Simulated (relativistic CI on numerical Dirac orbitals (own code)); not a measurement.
## Sensitivity of the levels of Cm XXVII to α and to the nuclear radius

Computed by Dirac-Coulomb-Breit CI, separate exchange-only KLI orbitals for each configuration, derivatives by finite differences, unscaled Slater integrals, QED left out (own radial code, finite nucleus).

Configuration list (outside the closed core [Kr] 4d10 4f14 5s2): 5p6.5d2, 5p6.5d.5f, 5p5.5d3, 5p6.5f2, 5p6.5d.6s, 5p6.5d.6p, 5p6.5f.6s. Double excitations out of closed p, d and f shells are left out; levels of such configurations are missing from the list, as are those of other unlisted configurations, and high levels can miss mixing partners.

With x = (α/α₀)² − 1 an excitation energy changes as ω = ω₀ + qx; K = 2q/ω₀ is the relative enhancement. Terms are leading LS components, so labels can repeat. The field-shift factor is F = δν/δ⟨r²⟩ for the transition from the lowest level.

Lowest level 5p6.5d2 3F_2.

| Level | ω₀ (cm⁻¹) | q (cm⁻¹) | F (GHz/fm²) |
| --- | --- | --- | --- |
| 5p6.5d2 3P_0 | 42365 | 3969 | 1.62 |
| 5p6.5d2 3F_3 | 111447 | 118700 | 15.4 |
| 5p6.5d2 3P_2 | 131420 | 118000 | 16.4 |
| 5p6.5d2 3P_1 | 138150 | 119000 | 16.3 |
| 5p6.5d2 1G_4 | 139909 | 121400 | 16.6 |
| 5p6.5d2 3F_4 | 240304 | 235500 | 31.4 |
| 5p6.5d2 3P_2 | 253886 | 238000 | 32.9 |
| 5p6.5d2 1S_0 | 299656 | 234300 | 33.4 |
| 5p5.5d3 3D°_2 | 894087 | 53870 | 49.9 |
| 5p5.5d3 5D°_1 | 902475 | 60970 | 50.3 |
| 5p5.5d3 5D°_0 | 911674 | 56170 | 50.4 |
| 5p5.5d3 3F°_3 | 922405 | 53850 | 50.5 |
| 5p5.5d3 5F°_3 | 984491 | 166300 | 64.8 |

At this charge energies of transitions that change n are usually good to better than 1 %, and those within a shell (Δn = 0) to a few per cent. Terms inside the open d or f shell come out 10 to 20 % too wide with unscaled integrals.

(1) Which transition from the lowest level has the largest |K|?

Results:

(1) 5p6.5d2 3F_3 at 111447 cm⁻¹, K = 2.13.
